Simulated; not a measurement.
Isolated molecules relaxed with PBE0-D4/def2-TZVP; ΔE leaves out vibrations. CCSD(T)/CBS is the MP2 limit (def2-TZVPP, def2-QZVPP) plus CCSD(T) − MP2 in def2-TZVPP, frozen cores. DFT in def2-TZVPP. HSE06 is defined as in plane-wave codes. Each species was taken in one conformer, which may not be the lowest.

Consider the ligand exchange at the Si–C bond: `CC(C)(C)[SiH3]` + `CBN` → `CBN[SiH3]` + `CC(C)C`.

`CC(C)(C)[SiH3]`:

Z-matrix (Å, degrees):
```
C
C 1 1.528
H 1 1.094 2 111.8
H 1 1.094 2 111.8 3 121.1
H 1 1.097 2 110.1 3 -119.5
C 2 1.528 1 109.8 3 179.8
C 2 1.528 1 109.8 3 59.1
Si 2 1.892 1 109.2 3 -60.5
H 6 1.094 2 111.8 1 59.1
H 6 1.094 2 111.8 1 -179.8
H 6 1.097 2 110.1 1 -60.4
H 7 1.094 2 111.8 1 -59.1
H 7 1.094 2 111.8 1 179.8
H 7 1.097 2 110.1 1 60.4
H 8 1.490 2 110.4 1 -60.0
H 8 1.490 2 110.4 1 60.0
H 8 1.490 2 110.4 1 180.0
```

`CBN`:

Cartesian coordinates in Å:
```
C -0.955 0.675 0.125
B 0.298 -0.026 -0.504
N 1.088 -0.913 0.221
H -1.855 0.436 -0.452
H -0.852 1.764 0.067
H -1.144 0.408 1.169
H 0.619 0.182 -1.644
H 1.895 -1.372 -0.163
H 0.905 -1.154 1.181
```

`CBN[SiH3]`:

Cartesian coordinates in Å:
```
C 1.555 -0.395 -0.482
B 0.902 0.425 0.683
N -0.491 0.573 0.812
Si -1.724 -0.083 -0.231
H 2.231 0.249 -1.055
H 0.857 -0.857 -1.187
H 2.189 -1.189 -0.071
H 1.597 0.956 1.508
H -0.819 1.120 1.594
H -1.590 0.425 -1.620
H -3.036 0.343 0.321
H -1.670 -1.567 -0.272
```

`CC(C)C`:

```xyz
14

C     0.703    1.247    0.224
C    -0.359    0.168    0.080
C    -0.134   -0.956    1.081
C    -0.399   -0.371   -1.343
H     0.531    2.072   -0.472
H     0.719    1.658    1.237
H     1.698    0.839    0.016
H    -1.335    0.623    0.296
H     0.831   -1.442    0.904
H    -0.910   -1.722    1.002
H    -0.134   -0.581    2.108
H    -1.180   -1.126   -1.463
H     0.557   -0.837   -1.605
H    -0.588    0.427   -2.066
```

| level | ΔE (kJ/mol) |
| --- | --- |
| LDA (SPW92) | -39.9 |
| BLYP-D4 | -49.3 |
| r2SCANh-D4 | -51.6 |
| r2SCAN0-D4 | -52.8 |
| HSE06-D4 | -47.3 |
| r2SCAN0 | -54.1 |
| HF/def2-TZVPP | -74.6 |
| CCSD(T)/def2-TZVPP | -51.9 |

Q: What does CCSD(T)/CBS give? (An estimate is asked.)

A: Computed: -52.4 kJ/mol. The listed levels differ from it by 12.5, 3.1, 0.8, -0.4, 5.1, -1.7, -22.2, 0.5 kJ/mol.

Largest T1 diagnostic among the species: 0.012.

Leaving LDA and LC-ωPBE aside and taking each functional with its dispersion term where it has one, the values, not all of them listed here, spread over 17.3 kJ/mol, from BHLYP-D4 to revPBE-D4. LDA lies +6.7 kJ/mol from PBE without D4. From PBE to PBE0 (25 % exact exchange), in def2-TZVPP and without D4, ΔE moves by −4.0 kJ/mol.

CCSD(T)/CBS has its own doubt, a few kJ/mol and more with outer-core shells, so smaller differences from it don't rank the levels.

Wall times of runs on species here (9 to 17 atoms): BLYP-D4/def2-TZVPP single point (4 runs), 1.3 to 2.8 s each; PBE-D4/def2-TZVPP single point (4 runs), 1.5 to 3.2 s each; LC-wPBE/def2-TZVPP single point (3 runs), 1.4 to 3.2 s each; r2SCAN0-D4/def2-TZVPP single point (4 runs), 2.2 to 6 s each; MP2/def2-QZVPP single point (4 runs), 12 to 29 s each; CCSD(T)/def2-TZVPP single point (4 runs), 25 s to 7.4 min each. They ran on 2 to 4 threads of Arm Neoverse V2 or Intel Xeon 6975P-C (where recorded). Some hosts were shared, so the times are rough. The program was a development build.
